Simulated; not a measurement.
Effect of the nuclear size on neutral lawrencium, [Rn] 5f14 7s2 7p1. Method: Dirac Kohn-Sham, exchange-only LDA, spin-unpolarised, spherical densities, finite nucleus; open shells are shared between the two j in proportion to 2j + 1; Fermi nuclear charge, rms radius 5.95 fm; computed with a radial shooting solver on a logarithmic mesh with Libxc functionals. The rms radius is varied about that value; shifts are against it.

rms radius (fm),total energy shift (eV),density at nucleus (e/bohr^3),1s1/2 shift (meV),2s1/2 shift (meV),6s1/2 shift (meV),6p1/2 shift (meV),7s1/2 shift (meV),7p1/2 shift (meV),7p3/2 shift (meV)
4.9653,-333,1.792e+07,-124000,-23600,-85.3,-2.53,-6.19,1.07,1.01
5.3697,-198,1.69e+07,-73500,-14000,-50.6,-1.51,-3.67,0.635,0.600
5.9465,0,1.567e+07,0.000,0.000,0.000,0.000,0.000,0.000,0.000
6.2081,91.3,1.517e+07,34000,6480,23.4,0.707,1.70,-0.293,-0.277
7.0763,401,1.376e+07,149000,28500,103,3.15,7.44,-1.28,-1.22

Slopes of the eigenvalues against <r^2> in GHz/fm^2, as finite differences over the two radii next to the reference (eigenvalue slopes, not the field-shift constants of lines): 1s1/2 2680000, 2s1/2 511000, 6s1/2 1840, 6p1/2 55.2, 7s1/2 134, 7p1/2 -23.1, 7p3/2 -21.9.

Timing: 5 timed runs behind this needed 0.17 to 0.18 s of wall time each (median 0.17 s), on one thread (processor not recorded).
